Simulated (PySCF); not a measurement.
**Radial density of At⁵⁸⁺ (astatine, charge +58)**

M06-L, [Ar] 3d9, 2D determinant. Computed with PySCF 2.14 in an uncontracted even-tempered set (17 s from 15 bohr⁻², ratio 2.5; 13 p from 20 bohr⁻², ratio 2.5; 7 d from 20 bohr⁻², ratio 2.5; 4 f from 82 bohr⁻², ratio 2.7; 3 g from 120 bohr⁻², ratio 2.7), with scalar relativity by spin-free X2C-1e.

| r (bohr) | 4πr²ρ (e/bohr) | 4πr²(ρα − ρβ) |
| --- | --- | --- |
| 0.0139 | 112.7 | 0.0061 |
| 0.0234 | 106.9 | 0.0730 |
| 0.0393 | 150.9 | 0.6228 |
| 0.0661 | 131.3 | 3.1911 |
| 0.111 | 119.4 | 7.2154 |
| 0.187 | 87.10 | 4.2460 |
| 0.315 | 5.527 | 0.2576 |
| 0.529 | 0.01532 | 0.0008 |

Densities and radii are taken from the X2C orbitals without a picture-change correction, which distorts them close to the nucleus.

Spin-orbit coupling, absent here, splits the open shell strongly.
